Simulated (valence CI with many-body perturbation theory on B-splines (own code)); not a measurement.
# Sensitivity of CI+MBPT for Pa60+

Calculated by relativistic CI+MBPT: three valence electrons over a frozen Dirac-Fock core [Ar] 3d10, a basis of 6 s, 6 p, 5 d, 3 f, 1 g functions for each j, with the one-electron correlation potential Σ1 (screened to all orders), the two-electron term Σ2, the three-electron term Σ3, Breit, model QED; selected single and double excitations, second order for the rest, scaled by the run's own slope (own B-spline code, finite nucleus).

No measured spectrum was set against this ion. As an estimate, large intervals hold to a few tenths of a per cent, small ones and those within an open d or f shell to about a per cent.

The reference run has the lowest level (4s^2 4p1/2) J=1/2 and an ionisation energy of 4162.29 eV. Its largest variational space holds 2845 state functions.

Levels are named by their leading jj configuration (3d3/2^4 stands for four electrons in 3d with j = 3/2), which in mixed levels can hold well under half, so a name can repeat and another be missing. Letters in brackets count levels of one name in rising energy.

Changed runs:
A. scale of Σ1 1 → 0.8
B. QED terms on → off
C. screening of Σ1 on → off
D. size limit of the variational space 10000 → 300; second order for the rest on → off (bad on purpose)

Excitation energies of the reference run in cm⁻¹, and shifts in cm⁻¹:

```tsv
Level	Reference	A	B	C	D
(4s 4p1/2^2) J=1/2	1164760	+297	+23594	-40	+86
(4s^2 4p3/2) J=3/2	2401960	-749	-1345	+180	+467
(4s 4p1/2 4p3/2) J=3/2 [a]	3412140	-447	+22055	+140	+276
(4s 4p1/2 4p3/2) J=5/2	3507530	-450	+21967	+140	+448
(4s 4p1/2 4p3/2) J=3/2 [b]	3634320	-442	+21412	+139	+612
(4s 4p1/2 4p3/2) J=1/2	3654100	-455	+22139	+141	+203
(4s^2 4d3/2) J=3/2	4212440	-186	+5203	+93	+478
(4s^2 4d5/2) J=5/2	4687850	-467	+3447	+163	+201
(4p1/2^2 4p3/2) J=3/2	4791840	-145	+44626	+99	+436
(4s 4p1/2 4d3/2) J=3/2 [a]	5132460	+132	+28019	+49	+172
(4s 4p1/2 4d3/2) J=5/2	5221810	+129	+27830	+50	+377
(4s 4p1/2 4d3/2) J=1/2	5362650	+125	+27827	+50	+69
Ionisation energy (eV)	4162.29	-0.44	+0.32	+0.09	-0.033
```

Run times: 5 timed runs behind this needed 21 to 35 s of wall time each (median 28 s), on one thread of Intel Xeon Platinum 8375C (Ice Lake). The hosts were shared with other jobs, which can slow a run.
